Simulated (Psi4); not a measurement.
The Psi4 input:
```
memory 2 GB

molecule {
0 2
  C    -1.63546049    1.11410980   -0.33384859
  C    -1.14297924    0.03608665    0.54206942
  O    -1.45997537   -1.24874948    0.07636966
  C     0.39657110    0.15404903    0.74126144
  O     0.99913222   -0.03480950   -0.51768831
  C     2.40040379    0.01392144   -0.46869254
  H    -1.93379276    0.89929035   -1.33979954
  H    -1.60590751    2.13067435    0.00272623
  H    -1.59529854    0.11300532    1.54282681
  H    -0.97905590   -1.37650959   -0.75092385
  H     0.64973425    1.14141760    1.15279795
  H     0.73254949   -0.62230147    1.44530066
  H     3.28529701   -1.70595584    0.97563155
  H     2.75337111   -0.14746357   -1.48519548
  H     2.75130606    0.98919825   -0.10974015
}

set basis sto-3g
set reference uhf
set stability_analysis follow
set scf_type pk

energy('scf')
print_variables()
```

Problem. What does this run give for the number of basis functions, total energy, nuclear repulsion energy, <S^2>?

Solution. 
```yaml
number_of_basis_functions: 39
total_energy: -302.3075 Eh
nuclear_repulsion_energy: 250.9019 Eh
"<S^2>": 1.719
```

One C–H bond of the methoxy group is stretched here to 2.2 times its normal length, on top of the radical's own unpaired electron. The UHF solution is a broken-symmetry state, so <S^2> lies far above the 0.75 of a pure doublet. The stability analysis finds it stable, which makes it a local minimum but doesn't prove it the lowest state.
